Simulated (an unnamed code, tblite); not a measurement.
Forces on CoCp(1,7-C2B9H11) (C7H16B9Co) at its r2SCAN-D4/def2-SVP geometry. Charge 0, multiplicity 1.

The xTB rows come from tblite. Single mean-field runs in def2-TZVP are fitted with def2-universal-jkfit. The restricted singlet is unstable towards broken spin symmetry in Hartree–Fock (as tested in another run); at PBE-D4/def2-TZVP this wasn't settled.

GFN1-xTB (tblite), largest force 1.46 eV/Å:

```xyz
33
positions Å, forces eV/Å
B    -1.500    0.467    2.268   -0.799    0.302    1.179
B    -0.416    1.707    1.581    0.054    1.260    0.493
B    -1.889    1.234    0.704   -0.978    0.929   -0.121
B    -0.775   -1.132    1.913   -0.061   -1.167    0.732
B    -0.363    1.460   -0.179    0.015    0.407   -0.245
B    -2.121   -0.507    0.923   -1.269   -0.498    0.115
B     0.757   -0.859    1.040    0.527   -0.298    0.092
B    -0.753   -1.344    0.141   -0.139   -0.512   -0.304
B     0.259    0.258    2.340    0.598    0.102    1.227
C     1.645   -1.627   -1.870   -0.070    0.353   -0.082
C     2.484   -0.516   -1.553   -0.435   -0.023   -0.048
C     1.952    0.648   -2.199   -0.273   -0.260   -0.011
C     0.775    0.262   -2.897    0.226   -0.095    0.287
C     0.577   -1.142   -2.685    0.213    0.186    0.336
C    -1.381    0.117   -0.472   -0.174   -0.061   -0.584
C     0.848    0.833    0.855    0.568    0.177   -0.142
Co    0.586   -0.177   -0.888    0.649   -0.298   -0.930
H     1.754   -2.643   -1.493    0.111    0.220   -0.309
H     3.352   -0.543   -0.894   -0.109   -0.012   -0.347
H     2.340    1.663   -2.111    0.039   -0.324   -0.201
H     0.104    0.929   -3.439    0.295   -0.239   -0.049
H    -0.267   -1.731   -3.044    0.327    0.132   -0.088
H    -1.993    0.107   -1.377    0.186   -0.016    0.170
H     1.820    1.332    0.892   -0.201   -0.140   -0.060
H    -2.155    0.681    3.252    0.242   -0.107   -0.349
H    -0.202    2.805    2.014   -0.007   -0.404   -0.164
H    -2.807    1.968    0.464    0.315   -0.301    0.027
H    -0.907   -2.077    2.644    0.071    0.329   -0.297
H    -0.230    2.403   -0.911    0.033   -0.339    0.128
H    -3.215   -0.992    0.837    0.411    0.166   -0.028
H     1.738   -1.532    1.221   -0.253    0.227   -0.120
H    -0.968   -2.402   -0.390    0.092    0.337    0.085
H     0.950    0.347    3.317   -0.204   -0.031   -0.393
```

GFN2-xTB (tblite), largest force 0.57 eV/Å:

```
B -0.277 0.126 0.397
B -0.002 0.295 0.143
B -0.246 0.217 -0.002
B 0.020 -0.391 0.177
B -0.047 -0.117 0.141
B -0.336 -0.063 0.051
B 0.028 0.098 0.116
B -0.148 0.041 0.011
B 0.111 0.081 0.318
C -0.083 0.351 -0.056
C -0.481 0.033 -0.046
C -0.246 -0.315 -0.025
C 0.251 -0.151 0.274
C 0.202 0.254 0.358
C -0.065 -0.035 -0.053
C 0.083 0.012 0.036
Co -0.274 -0.033 0.478
H 0.129 0.347 -0.410
H -0.154 -0.029 -0.495
H 0.027 -0.443 -0.269
H 0.408 -0.317 -0.043
H 0.473 0.178 -0.124
H 0.147 -0.025 0.110
H -0.134 -0.115 -0.057
H 0.283 -0.121 -0.410
H -0.031 -0.481 -0.175
H 0.367 -0.354 0.062
H 0.066 0.408 -0.330
H 0.001 -0.480 0.258
H 0.485 0.204 -0.011
H -0.424 0.344 -0.149
H 0.127 0.521 0.180
H -0.261 -0.036 -0.455
```

PBE-D4/def2-TZVP (unnamed code), largest force 0.24 eV/Å:

```
B -0.017 0.001 0.029
B -0.044 0.075 0.029
B -0.041 0.076 0.031
B -0.006 -0.045 0.035
B -0.038 0.225 -0.058
B -0.069 -0.049 0.036
B 0.079 -0.121 0.102
B -0.059 -0.165 0.020
B 0.018 -0.020 0.088
C 0.033 -0.207 0.057
C 0.200 -0.040 0.106
C 0.045 0.195 -0.037
C -0.075 0.156 -0.108
C -0.141 -0.153 -0.097
C -0.145 -0.001 -0.076
C 0.117 0.083 0.080
Co 0.061 0.007 -0.106
H -0.012 0.127 -0.050
H -0.102 0.002 -0.078
H -0.043 -0.119 -0.016
H 0.083 -0.077 0.058
H 0.100 0.069 0.043
H 0.073 0.001 0.109
H -0.116 -0.060 -0.004
H 0.095 -0.027 -0.145
H -0.032 -0.157 -0.063
H 0.133 -0.105 0.035
H 0.021 0.141 -0.112
H -0.037 -0.107 0.120
H 0.158 0.069 0.013
H -0.156 0.092 -0.002
H 0.019 0.148 0.103
H -0.100 -0.014 -0.141
```

Wall-clock times with 33 atoms in the input: PBE-D4/def2-TZVP single point in the unnamed code, 9 s on one NVIDIA H100 GPU, with 2 threads of AMD EPYC 7R13. The times give a sense of scale. The hosts and some GPUs were shared, and the unnamed code was a development build.
